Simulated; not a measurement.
Input (PBE-QIDH/def2-TZVPD):

Input:
```yaml
crystal:
  periodic: [false, false, false]
  atoms:
    - {symbol: C, position_ang: [2.61138497, -0.05887699, -0.61106675]}
    - {symbol: C, position_ang: [1.11733448, 0.23576107, -0.70929090]}
    - {symbol: C, position_ang: [0.34880589, -0.24313114, 0.52715723]}
    - {symbol: C, position_ang: [-1.14013499, 0.06111966, 0.47848545]}
    - {symbol: C, position_ang: [-1.68466437, 0.90221094, 1.32101023]}
    - {symbol: C, position_ang: [-1.94258610, -0.65324190, -0.58009879]}
    - {symbol: H, position_ang: [3.05303590, 0.43353042, 0.25851375]}
    - {symbol: H, position_ang: [3.14395277, 0.28985555, -1.49762114]}
    - {symbol: H, position_ang: [2.79519689, -1.13142613, -0.51211410]}
    - {symbol: H, position_ang: [0.71141918, -0.24069131, -1.60499484]}
    - {symbol: H, position_ang: [0.95652133, 1.31073020, -0.82994344]}
    - {symbol: H, position_ang: [0.47711026, -1.32733283, 0.63145101]}
    - {symbol: H, position_ang: [0.78496400, 0.21255132, 1.41876687]}
    - {symbol: H, position_ang: [-1.36009246, 1.51821620, 2.14552496]}
    - {symbol: H, position_ang: [-3.00296136, -0.42494879, -0.49259445]}
    - {symbol: H, position_ang: [-1.80837792, -1.73536810, -0.49262971]}
    - {symbol: H, position_ang: [-1.61160771, -0.36816656, -1.58153778]}
basis:
  gaussian:
    orbitals: def2-TZVPD
hamiltonian:
  xc: {name: PBE-QIDH}
magnetization: {spin_polarized: true, initial_magnetization: 1}
correlation: {electrons: outside_noble_gas}
```

End of the output:

```
integrals: 1.12 GiB planned
2239 factors; integrals over basis functions are off by at most 7.7e-4 eV
0.49 GiB of the device are held for the grids
1.81 GiB of device memory are held for the factors and their scratch space
mean field: 3.40 GiB planned
mean field evaluation 1: about -6376.0611 eV, gradient 3.4e1 eV
mean field evaluation 2: about -6376.0970 eV, gradient 3.4e1 eV
mean field evaluation 4: about -6382.1171 eV, gradient 4.4e0 eV
mean field evaluation 8: about -6382.2494 eV, gradient 5.4e-1 eV
mean field evaluation 16: about -6382.2706 eV, gradient 1.3e-2 eV
mean field -6382.27059580 eV, -234.5441183374 hartree, gradient 1.0e-5 eV, S^2 0.801144; 0 other end points of the search recorded, 0 dependent functions left out
6 core orbitals not correlated
reference -6382.27061326 eV, -234.5441189787 hartree; 18, 17 occupied and 297, 298 virtual orbitals, 2239 factors
second order -29.71711778 eV of doubles, -0.00000000 eV of singles
Total energy: -6392.17631918 eV, -234.9081469572 hartree
```
